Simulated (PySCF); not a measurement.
Al(Me)(NHMe)2, C₃H₁₁AlN₂, SMILES C[NH][Al]([CH3])[NH]C (GFN2-xTB optimised geometry):

```
17

Al    -0.295     0.066     0.000
C     -1.268    -1.667    -0.001
H     -0.587    -2.521     0.019
H     -1.900    -1.776    -0.886
H     -1.930    -1.759     0.864
N     -1.152     1.640     0.000
C     -2.576     1.947     0.005
H     -0.612     2.500    -0.005
H     -2.870     2.520    -0.881
H     -2.863     2.521     0.893
H     -3.136     1.012     0.008
N      1.497     0.066     0.000
C      2.491     1.128     0.004
H      1.959    -0.838    -0.005
H      3.131     1.087    -0.886
H      3.136     1.075     0.889
H      1.982     2.090     0.012
```

Calculation: PySCF 2.14.0 with CAM-B3LYP/def2-SVP.

What are the frontier orbital energies and the dipole moment?

HOMO-2 -9.35 eV, HOMO-1 -8.02 eV, HOMO -7.25 eV, LUMO 1.64 eV, LUMO+1 2.09 eV; dipole moment 0.62 D.

On the same geometry PBE/def2-SVP in PySCF 2.14.0 gives HOMO-2 -6.62 eV, HOMO-1 -5.22 eV, HOMO -4.51 eV, LUMO -0.06 eV, LUMO+1 0.33 eV; dipole moment 0.67 D.

Meta-Löwdin charges at CAM-B3LYP/def2-SVP: Al1 0.83, C2 -0.59, H3 0.10, H4 0.11, H5 0.11, N6 -0.57, C7 -0.16, H8 0.19, H9 0.08, H10 0.08, H11 0.09, N12 -0.57, C13 -0.16, H14 0.20, H15 0.08, H16 0.08, H17 0.09.
